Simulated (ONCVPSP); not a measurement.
## Pseudopotentials across the periodic table

Generated with ld1.x 7.5 (TM, RRKJ, ultrasoft, PAW), atompaw 4.2 or ONCVPSP 4.0.1. The cutoff is in Ry: for ld1.x and atompaw files where the sum of valence levels is converged to 10 mRy in a Bessel basis, for ONCV files where the hardest occupied wave has 1 mHa per electron of residual kinetic energy. The error is the largest all-electron minus pseudo excitation energy over each file’s own test configurations (ionisations up to +4, promotions, holes and added fractions of an electron), all of which were solved. The labels leave out finer settings (local radius, basis sizes, second energies), which also bear on the numbers. Spin-polarised tests are not counted. The rows are a selection from randomly drawn settings: files with unsolved tests, undetermined cutoffs or missed reference levels are left out.

A true bound ghost makes a file unfit for plane-wave use even where its test errors are small: the radial tests pick states by their node count and pass the ghost by.

```tsv
element	potential	cutoff (Ry)	largest error (meV)	bound ghosts
P	ONCV, PBEsol, scalar-relativistic, rc 1.15/1.65 (sp), local smoothed, core correction yes, reference 3s2 3p3, qcut 7/5.5, projectors 1/1	46	-16	s
S	ONCV, LDA (Perdew-Zunger), non-relativistic, rc 0.80/0.65 (sp), local smoothed, core correction yes, reference 2s2 2p6 3s1.5 3p4.5, qcut 19.9/26.1, projectors 2/2	470	+2.7	none
Tc	ONCV, PBEsol, scalar-relativistic, rc 2.00/1.40/1.40 (spd), local d, core correction yes, reference 4s2 4p6 4d5 5s0.5, qcut 4.5/11.1/13.2, projectors 2/2/0	72	-10	none
Ag	ONCV, PBE, scalar-relativistic, rc 1.45/1.65/1.25/1.30 (spdf), local smoothed, core correction no, reference 4s2 4p6 4d10 5s1, qcut 9.1/8.7/7.6/7.9, projectors 2/2/2/1	64	-4.0	none
Sm	ONCV, LDA (Perdew-Zunger), scalar-relativistic, rc 2.10/2.20/2.70 (spd), local smoothed, core correction no, reference 5s2 5p6 5d1 6s1.75 6p0.25, qcut 6.2/5.2/4.2, projectors 2/2/2	26	+3.0	none
Es	ONCV, PBE, scalar-relativistic, rc 2.35/2.35/1.95/0.95 (spdf), local f, core correction no, reference 5f11 6s2 6p6 7s1, qcut 5.8/6.6/4.7/10.3, projectors 2/2/1/0	549	+56	s, d, p
```

Fill in the row for Ta: ONCV, PBE, scalar-relativistic, rc 2.95/1.35/2.75 (spd), local smoothed, core correction no, reference 5p6 5d3 6s2, qcut 1.8/6/5.8, projectors 2/2/2.

cutoff 130 Ry, largest error -19 meV, bound ghosts: s.

Fill in the row for Ag: ONCV, PW91, scalar-relativistic, rc 2.50/1.55/1.75 (spd), local smoothed, core correction yes, reference 4p6 4d10 5s1, qcut 2.8/6.9/9.9, projectors 3/2/2.

cutoff 61 Ry, largest error -8.7 meV, bound ghosts: none.

Fill in the row for Am: ONCV, PBE, fully relativistic, rc 1.90/3.35/3.05/1.15 (spdf), local smoothed, core correction yes, reference 5f7 6s2 6p6 7s1.5 7p0.5, qcut 6/5.2/3/10.3, projectors 2/2/1/1.

cutoff 182 Ry, largest error +3.3 meV, bound ghosts: s, p3/2, d5/2, p1/2, d3/2.

Run times: 9 timed runs behind this took 2 to 10 s of wall time each (median 4.6 s), on one thread (processor not recorded).
